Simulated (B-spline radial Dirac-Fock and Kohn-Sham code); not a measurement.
**f′ and f″ of Es, 2.824 keV to 69.31 keV**

Calculated with a B-spline atomic structure program, using the dispersion relation over Dirac-Hartree-Slater subshell photoionisation cross sections, with the Kissel-Pratt high-energy constant (isolated atom, no bound-bound lines or fine structure). The forward scattering factor is f₀ + f′ + i f″.

Edges near this range: L1 26822.3 eV, L2 26008.0 eV, L3 20407.9 eV, M1 6953.4 eV, M2 6565.5 eV, M3 5246.7 eV, M4 4625.0 eV, M5 4368.5 eV.

```tsv
hν (eV)	λ (Å)	f′ (e)	f″ (e)
2824	4.390	-19.822	19.004
2984.4	4.154	-19.936	17.742
4000	3.100	-25.160	12.130
4197	2.954	?	?
4510.9	2.749	-32.041	23.701
4646	2.669	-36.210	30.068
5302	2.338	-19.417	30.213
5414.7	2.290	-16.898	29.320
5488	2.259	-15.820	28.738
6000	2.066	-11.626	25.101
6403.9	1.936	-10.321	22.687
6564	1.889	-11.915	21.824
6930.3	1.789	-9.231	21.350
7199	1.722	-7.745	21.047
7282	1.703	-7.457	20.700
8047.8	1.541	-5.804	17.887
8255	1.502	-5.526	17.229
8855	1.400	-4.943	15.531
9251.7	1.340	-4.688	14.551
10070	1.231	-4.375	12.815
10330	1.200	-4.319	12.332
12000	1.033	-4.279	9.817
15000	0.8266	-4.942	6.955
17479.3	0.7093	-6.036	5.480
19880	0.6237	-8.981	4.477
20210	0.6135	-10.683	4.363
22162.9	0.5594	-6.618	8.689
24209.8	0.5121	-5.996	7.484
30000	0.4133	-3.394	8.819
40000	0.3100	-1.559	5.653
69310	0.1789	-1.528	2.331
```

Q: What are f′ and f″ at 4197 eV?

A: f′ = -28.734 and f″ = 11.369 electrons. By the optical theorem f″ corresponds to a photoabsorption cross section 2 rₑ λ f″ = 189000 b.
